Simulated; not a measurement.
Results of a calculation; reference values are marked as such.
Neutral meitnerium, configuration [Rn] 5f14 6d7 7s2 (a chosen configuration; the ground configuration is not known). Level of theory: Dirac Kohn-Sham, LDA (Slater exchange, Perdew-Wang correlation), spin-unpolarised, spherical densities, finite nucleus; open shells fill j = l - 1/2 first; Fermi nuclear charge, rms radius 6.02 fm (estimated from 0.836 A^(1/3) + 0.57 fm) (a radial shooting solver on a logarithmic mesh with Libxc functionals).

Normalised radial functions P(r) = r R(r) (large component), r in bohr:

```
   r/bohr * 6p3/2 (the largest magnitude, 1.04, reaches the edge; | marks zero)
0.0004619                             *
 0.000542                             *
 0.000631                             *
0.0007405                             *
 0.000862                             *
 0.001012                             *
 0.001178                             *
 0.001382                             *
 0.001609                             *
 0.001888                             *
 0.002216                             *
 0.002579                             *
 0.003027                             *
 0.003524                             |*
 0.004135                             |*
 0.004814                             |*
 0.005649                             |*
 0.006577                             | *
 0.007718                             | *
 0.009057                             | *
  0.01054                             |  *
  0.01237                             |   *
   0.0144                             |   *
   0.0169                             |    *
  0.01968                             |    *
  0.02309                             |    *
  0.02688                             |    *
  0.03155                             |    *
  0.03702                             |   *
   0.0431                             | *
  0.05058                             *
  0.05888                          *  |
   0.0691                        *    |
  0.08044                      *      |
   0.0944                      *      |
   0.1099                       *     |
    0.129                           * |
   0.1513                             |  *
   0.1762                             |      *
   0.2068                             |         *
   0.2407                             |        *
   0.2825                             |    *
   0.3288                          *  |
   0.3859                   *         |
   0.4492               *             |
   0.5272                *            |
   0.6186                       *     |
   0.7202                             |    *
   0.8452                             |               *
   0.9839                             |                       *
    1.155                             |                          *
    1.344                             |                         *
    1.577                             |                    *
    1.836                             |               *
    2.155                             |         *
    2.529                             |     *
    2.944                             |  *
    3.455                             |*
    4.022                             *
     4.72                             *
    5.495                             *
    6.448                             *
    7.507                             *
    8.809                             *
```

6p3/2: eigenvalue -43.587 eV, 4 radial nodes at r = 0.0503, 0.140, 0.312, 0.675 bohr, <r> = 1.33 bohr, 90 % of the charge inside 1.91 bohr.

Cost: the run behind this took 0.27 s (wall time) on one thread (processor not recorded).
